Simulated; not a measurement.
Trial structure: SiH5, start shape: pentagonal planar.

```xyz
6

Si     0.0000     0.0000     0.0000
H      1.4118     0.0000     0.0000
H      0.4363     1.3427     0.0000
H     -1.1422     0.8298     0.0000
H     -1.1422    -0.8298     0.0000
H      0.4363    -1.3427     0.0000
```
Charge 0, spin multiplicity 2.

Question: Where does a relaxation with frozen-core MP2/6-31G, unrestricted take it?

Answer: After 7 energy evaluations the energy has fallen by 49.6 kcal/mol and the intended bonds are there, in a shape that is pentagonal planar. The end point (D5h): saddle of order 5, 1276i, 1276i, 1253i, 1253i cm⁻¹. The lowest imaginary mode moves mainly H4, H5, H6, H3, H2. The symmetry of the start probably held the run here.
Displaced along the imaginary mode, the structure relaxes by a further 57.1 kcal/mol and now it ends as separated H3Si + H + H (closest contact H2···H3 3.7 Å). No longer counted as bonds: Si1–H3 (1.66 → 4.31 Å), Si1–H5 (1.66 → 4.29 Å). The end point (C2v): saddle of order 1 or more (722i, 22i cm⁻¹; values under 40i may be noise). The lowest imaginary mode moves mainly H4, H2, H6.
Pushed off the saddle, the structure relaxes by a further 81.1 kcal/mol and now it ends as separated H4Si + H (closest contact H5···H6 3.8 Å), SMILES [H].[SiH4]. Newly counted as bonds: Si1–H3 (4.31 → 1.50 Å). The end point (C1): probably a shallow saddle point (18i cm⁻¹; another run reaches a lower structure with the same bonds).

Final geometry:
```xyz
6

Si     0.6674     0.2949    -0.2506
H      2.0965     0.2158    -0.7145
H      0.4186     1.6383     0.3796
H     -0.2525     0.1152    -1.4274
H     -3.3374    -1.4756     0.3873
H      0.4075    -0.7888     0.7600
```

At the end point <S²> of the reference = 0.75. At the first point: <S²> of the reference determinant is 1.95 against 0.75 for a pure state, so the energy is that of a mixture of spin states. At point 2: <S²> of the reference determinant is 1.77 against 0.75 for a pure state, so the energy is that of a mixture of spin states. At point 2, the end point: Which piece holds the spin is not read from the run. At the end point: Distances between the pieces and their soft modes are only loosely converged. Bonds are judged by distance (1.2 times the sum of covalent radii, 1.32 for bridging hydrogen, 1.5 where pieces are held stiffly; atoms across a flat four-ring of two O, N, S or halogen bridges, and doubly bridged s-block atoms, are not joined).
